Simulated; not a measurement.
Basis sets compared for SiEtMe3 (C5H14Si). Total charge 0; singlet. Geometry PBE-D4/def2-SVP. The program on 4 threads of Arm Neoverse V1 on a shared host; times are rough, and most runs start from earlier orbitals.

```xyz
20

C     0.193   -1.058    1.064
C     1.657   -1.501    0.911
C    -0.138   -0.316   -1.935
C     0.650    1.865    0.114
C    -2.208    0.669    0.149
Si   -0.375    0.292   -0.154
H    -0.487   -1.931    0.941
H     0.009   -0.683    2.095
H     1.938   -2.285    1.645
H     1.856   -1.914   -0.100
H     2.359   -0.653    1.057
H     0.932   -0.509   -2.159
H    -0.502    0.437   -2.665
H    -0.697   -1.258   -2.114
H     0.332    2.672   -0.580
H     1.731    1.680   -0.060
H     0.535    2.246    1.150
H    -2.378    1.022    1.188
H    -2.834   -0.233   -0.008
H    -2.574    1.459   -0.540
```

Binding counts from free atoms (C triplet, Si triplet, H doublet) in the same basis, without a counterpoise term.

```
           level  functions  energy (Eh)  HOMO (eV)  LUMO (eV)  binding per atom (eV)  wall time
 PBE-D4/def2-SVP        158    -487.8241      -6.46       0.60                   4.03      1.8 s
PBE0-D4/def2-SVP        158    -487.9031      -7.77       1.41                   4.01      2.3 s
```

**Question.** Estimate the rows for PBE-D4/def2-TZVP (with forces), PBE0-D4/def2-TZVP.

**Answer.** 
```csv
level,functions,energy (Eh),HOMO (eV),LUMO (eV),binding per atom (eV),wall time
PBE-D4/def2-TZVP (with forces),276,-488.1464,-6.53,0.06,4.01,4.2 s
PBE0-D4/def2-TZVP,276,-488.2169,-7.79,0.82,3.98,4.6 s
```
